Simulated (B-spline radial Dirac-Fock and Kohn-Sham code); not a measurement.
# Ionisation of each subshell: Bk

System: neutral berkelium in the configuration [Rn] 5f9 6d1 7s1 (an excited configuration); nuclear rms radius 5.8153 fm (A = 247).

Model: multi-electron Dirac-Fock with separately optimised hole states, Breit and Lamb-shift corrections added in first order. Program: an atomic code on a B-spline grid. Electron correlation is not included. Energies are counted from the vacuum level. Subshells whose hole state is unreliable or did not converge are left out.

All terms are in eV, carry their sign (relaxation lowers the binding energy) and add up to the binding energy; ⟨r⟩ is the mean radius of the orbital in the initial state.

```tsv
subshell	−ε (Koopmans)	relaxation	Gaunt	retardation	self-energy	vacuum polarisation	binding energy	⟨r⟩ (bohr)
K (1s)	132554.3	-113.65	-640.72	62.34	-424.90	115.01	131552.4	0.013
L1 (2s)	25465.9	-69.72	-80.21	6.37	-72.13	19.00	25269.2	0.052
L2 (2p1/2)	24577.2	-75.94	-134.57	12.24	-8.31	2.72	24373.4	0.042
L3 (2p3/2)	19575.7	-68.75	-82.73	20.32	-6.73	-0.54	19437.3	0.053
M1 (3s)	6625.8	-41.69	-16.29	1.33	-16.97	4.49	6556.7	0.136
M2 (3p1/2)	6220.6	-43.43	-27.13	1.98	-2.42	0.71	6150.3	0.127
M3 (3p3/2)	5041.2	-39.44	-16.16	4.19	-1.84	-0.17	4987.8	0.147
M4 (3d3/2)	4411.4	-43.37	-12.10	1.22	1.01	-0.19	4358.0	0.126
M5 (3d5/2)	4181.3	-42.10	-8.53	1.32	0.44	-0.18	4132.3	0.132
N1 (4s)	1786.7	-21.94	-3.88	0.32	-4.61	1.23	1757.8	0.293
N2 (4p1/2)	1599.7	-22.17	-6.54	0.45	-0.58	0.19	1571.1	0.291
N3 (4p3/2)	1280.3	-20.05	-3.50	1.03	-0.43	-0.06	1257.3	0.328
N4 (4d3/2)	984.4	-20.45	-2.09	0.17	0.30	-0.06	962.3	0.322
N5 (4d5/2)	926.5	-19.84	-1.22	0.21	0.16	-0.06	?	0.333
N6 (4f5/2)	536.3	-20.95	-0.03	-0.10	0.27	-0.04	515.5	0.318
N7 (4f7/2)	520.8	-20.60	0.36	-0.09	0.22	-0.04	500.6	0.324
O1 (5s)	420.6	-11.06	-0.90	0.07	-1.19	0.32	407.9	0.606
O2 (5p1/2)	342.9	-10.68	-1.47	0.09	-0.12	0.04	330.8	0.627
O3 (5p3/2)	263.2	-9.40	-0.70	0.24	-0.08	-0.02	253.3	0.704
O4 (5d3/2)	146.7	-8.43	-0.27	0.02	0.08	-0.02	138.1	0.778
O5 (5d5/2)	134.4	-8.03	-0.10	0.03	0.05	-0.02	126.4	0.806
O6,7 (5f)	9.83	-4.96	0.12	-0.02	0.04	-0.01	5.00	1.241
P2 (6p1/2)	40.00	-3.33	-0.23	0.01	-0.02	0.01	36.45	1.504
P3 (6p3/2)	26.60	-2.54	-0.09	0.03	0.00	-0.01	24.00	1.774
P4,5 (6d)	2.81	-0.24	0.00	0.00	0.01	0.00	2.58	4.361
Q1 (7s)	5.60	-0.40	-0.01	0.00	-0.02	0.01	5.18	4.292
```

Task: Which binding energy belongs in the row of N5 (4d5/2)?

Result: 905.7 eV, the sum of the terms in that row (to rounding).

For the deepest level, K (1s), the Breit terms make up -0.440 % of the binding energy, QED -0.236 % and orbital relaxation -0.086 %.

Spin-orbit splittings: 2p 4936.1 eV, 3p 1162.5 eV, 3d 225.7 eV, 4p 313.8 eV, 4d 56.60 eV, 4f 14.89 eV, 5p 77.50 eV, 5d 11.69 eV.

Values without a named source are computed, but for edge energies of neutral atoms, which are taken from tables.
